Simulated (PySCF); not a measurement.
C4H5F, SMILES C#C[C@H](C)F. Heavy atoms are numbered as in [CH:1]#[C:2][C@H:3]([CH3:4])[F:5]. Hydrogens are named by the atom that carries them.

Geometry: PBE0-D3(BJ)/def2-SVP. The structure was generated by enumeration; whether it is a known compound was not checked.

The numbers are results of M06-2X/def2-TZVP in PySCF, not measurements.

ESP charges are fitted to the potential on shells at 1.4 to 2.0 van der Waals radii. Atomic charges (e), one atom of each kind:

| atom | meta-Löwdin | IAO | Löwdin | ESP fit | Mulliken |
|---|---|---|---|---|---|
| C1 (CH) | -0.19 | -0.22 | -0.08 | -0.42 | -0.11 |
| C2 | -0.05 | -0.05 | -0.09 | -0.08 | -0.09 |
| C3 (CH) | 0.22 | 0.19 | -0.36 | 0.49 | 0.03 |
| C4 (CH3) | -0.33 | -0.42 | -0.27 | -0.58 | -0.41 |
| F5 | -0.32 | -0.33 | 0.12 | -0.27 | -0.22 |
| H on C1 | 0.18 | 0.20 | 0.13 | 0.32 | 0.21 |
| H on C3 | 0.13 | 0.16 | 0.16 | 0.04 | 0.13 |
| H on C4 | 0.12 | 0.15 | 0.13 | 0.19 | 0.15 |

Question: Give the Mayer and Wiberg (Löwdin basis) orders of the bonds. (The exact figures need the calculation; the answer reports its results.)

Answer: 
```json
[
 {"bond": "C1–C2", "Mayer": "3.02", "Wiberg": "2.97"},
 {"bond": "C2–C3", "Mayer": "1.04", "Wiberg": "1.23"},
 {"bond": "C3–C4", "Mayer": "1.00", "Wiberg": "1.25"},
 {"bond": "C3–F5", "Mayer": "1.02", "Wiberg": "1.61"}
]
```
